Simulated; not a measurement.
Ga2(mu-OiPr)2(Me)4 (C10H26Ga2O2), SMILES CC([O][Ga]([CH3])[CH3])C.C([O][Ga]([CH3])[CH3])(C)C (of the two monomers; the molecule is their bridged dimer), neutral, multiplicity 1.

Geometry: B3LYP-D3(BJ)/def2-SVP. The values are those of a single conformer.

Two levels are set side by side: PBE-D3(BJ)/def2-SVP and B3LYP-D3(BJ)/def2-SVP. Each state was relaxed at each level; gas phase, no zero-point terms. Differences are taken from unrounded values.

```csv
quantity,B3LYP-D3(BJ)
"ionisation energy, vertical (eV)",8.05
"ionisation energy, adiabatic (eV)",7.87
"ionisation energy, four-point λ (meV)",1394
```

Problem. What does PBE-D3(BJ) give, and how far is it from B3LYP-D3(BJ)? (Estimate from the structure and the level; the computed values follow.)

Solution. 
| quantity | PBE-D3(BJ) | PBE-D3(BJ) minus B3LYP-D3(BJ) |
|---|---|---|
| ionisation energy, vertical (eV) | 7.55 | -0.50 |
| ionisation energy, adiabatic (eV) | 7.42 | -0.45 |
| ionisation energy, four-point λ (meV) | 244 | -1150 |

PBE spreads the added charge or spin over more of the molecule, so the geometry relaxes less. Differences between two approximate levels are no errors against the true value.
